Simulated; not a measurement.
`[SiH3]O[SiH2][GeH3]` + H–F → `F[SiH2][GeH3]` + silanol at 400 K and 1 bar (ligand exchange at the Si–O bond).

Computed with an electronic-structure code on PBE0-D4/def2-TZVP structures; ΔE is electronic, products minus reactants. CBS: MP2 limit from def2 TZ/QZ plus the TZ coupled-cluster correction, frozen cores. This one scheme is used for every species. For Ge outer-core shells are correlated without core-valence functions, which leaves a few kJ/mol of doubt a bond. Scalar relativity is left out up to krypton. One conformer a species, not always the lowest.

| species | CCSD(T)/CBS energy (Eh) | H − E (kJ/mol) | S (J/(mol·K)) |
| --- | --- | --- | --- |
| `[SiH3]O[SiH2][GeH3]` | -2734.32644 | 224.6 | 456.0 |
| H–F | -100.39570 | 36.5 | 182.2 |
| `F[SiH2][GeH3]` | -2468.03899 | 140.7 | 353.4 |
| `O[SiH3]` | -366.69042 | 120.0 | 276.4 |

H − E and S are ideal-gas, rigid-rotor, harmonic terms from PBE0-D4/def2-TZVP, for one conformer and one mirror image of each species. 1 Eh = 2625.50 kJ/mol, R = 8.31446 J/(mol·K).

Problem. By hand: ΔE, ΔH, ΔS and ΔG.

Solution. ΔE = (-2468.03899) + (-366.69042) − (-2734.32644) − (-100.39570) = -0.00727 Eh = -19.1 kJ/mol. Δ(H − E) = 140.7 + 120.0 − 224.6 − 36.5 = -0.4, so ΔH = -19.5 kJ/mol. ΔS = 353.4 + 276.4 − 456.0 − 182.2 = -8.4 J/(mol·K). ΔG = -19.5 − 400 × (-8.4)/1000 = -16.1 kJ/mol.

Problem. By hand: the equilibrium constant, and the temperature at which ΔG would vanish if ΔH and ΔS stayed fixed.

Solution. log₁₀ K = −ΔG/(RT ln 10) = 2.1. ΔG = 0 at ΔH/ΔS = 2321 K, though so small a ΔS makes that figure unsure.

The number of gas molecules stays the same, so ΔS is small and ΔH decides. A doubt of 5 kJ/mol in ΔE shifts log₁₀ K by 0.7 here. Other conformers and mirror images would add mixing entropy, several J/(mol·K) or more a flexible species. Modes under 60 cm⁻¹, often nearly free rotors, make the harmonic entropy too high. These are equilibria of isolated gas molecules and say nothing of rates. Largest T1 diagnostic: 0.012 (customary marks: 0.02 for closed shells, 0.045 for open ones).

Wall-clock times of runs on species here (2 to 12 atoms): PBE0-D4/def2-TZVP relaxation (4 runs), 0.76 to 34 s each; PBE0-D4/def2-TZVP vibrational analysis (4 runs), 1.2 s to 3.6 min each. They ran on 2 to 4 threads of Intel Xeon Platinum 8259CL (where recorded). Some hosts were shared, so the times are rough. The program was a development build.
